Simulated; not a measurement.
Bond length: PBE against PBE0 for 14 species with O–H bonds (Å; each level at its own relaxed geometries; where no basis is named, def2-TZVP; DFT functionals carry a dispersion term only where D3 is named).

```
species                                                  quantity    PBE   PBE0  PBE − PBE0
--------------------------------------------------  -------------  -----  -----  ----------
H4O3Si2 (SMILES O[SiH]1O[SiH2]O1), singlet          mean O–H bond  0.970  0.959      +0.012
GeCl(OH)3, singlet                                  mean O–H bond  0.973  0.961      +0.012
Ge(CH3)(OH)3, singlet                               mean O–H bond  0.973  0.961      +0.012
F2H2O2Si2, O[Si@@]1(F)O[Si@@H]1F (C1), singlet      mean O–H bond  0.971  0.959      +0.012
Ge2H4O2, bonds 3 Ge–H, 3 Ge–O, 1 H–O (Cs), singlet  mean O–H bond  0.973  0.961      +0.012
C2H4OSi (SMILES OC1=C[SiH2]1), singlet              mean O–H bond  0.973  0.961      +0.012
Cl2H4OSi2 (SMILES O[Si]([SiH3])(Cl)Cl), singlet     mean O–H bond  0.972  0.960      +0.012
Ga2H2O2, [OH][GaH][O][Ga] (Cs), singlet             mean O–H bond  0.972  0.959      +0.013
FH5OSi2 (SMILES O[SiH2][SiH2]F), singlet            mean O–H bond  0.970  0.958      +0.011
H8O2Si3 (SMILES O[Si@@H]([SiH3])O[SiH3]), singlet   mean O–H bond  0.970  0.958      +0.011
[H3O3Si]+, singlet                                  mean O–H bond  0.975  0.963      +0.011
Ga(OH)3, singlet                                    mean O–H bond  0.972  0.960      +0.012
AlCl(OH)2, singlet                                  mean O–H bond  0.968  0.956      +0.012
GeCl2(OH)2, singlet                                 mean O–H bond  0.974  0.961      +0.012
```

Over these rows PBE lies above PBE0 in 14 and below it in 0. Mean signed difference +0.012 Å (median +0.012), mean absolute 0.012 Å. Range: +0.011 (FH5OSi2 (SMILES O[SiH2][SiH2]F), singlet) to +0.013 (Ga2H2O2, [OH][GaH][O][Ga] (Cs), singlet); nearest: FH5OSi2 (SMILES O[SiH2][SiH2]F), singlet; H8O2Si3 (SMILES O[Si@@H]([SiH3])O[SiH3]), singlet; [H3O3Si]+, singlet.

PBE0 is itself an approximate functional, so these are differences between two approximations. How the rows were picked: each rests on the lowest structure that PBE0 found for a species, here main-group singlets alone whose bonds of this kind lie within 0.06 Å of each other, and only if it has the bonds drawn (isomer and cluster sets apart). 71 such values of this class stand on points that pass the checks (modes over 15 cm⁻¹, clear bonding, no singlet with degenerate open orbitals and, where defined, T1 under 0.022 for singlets or 0.03 for open shells and <S²> within 0.1 of the pure value); species with a large T1 in CCSD(T) are not taken. For 65 of them PBE reaches like points (same bonds, angles within 12°, torsions within 30°, angle sums at three-coordinate atoms within 8°) that pass too; the other 6 are left out, so the spread may be understated. These 14, one a species, are a random draw from those not tabulated elsewhere. Differences are taken before rounding.
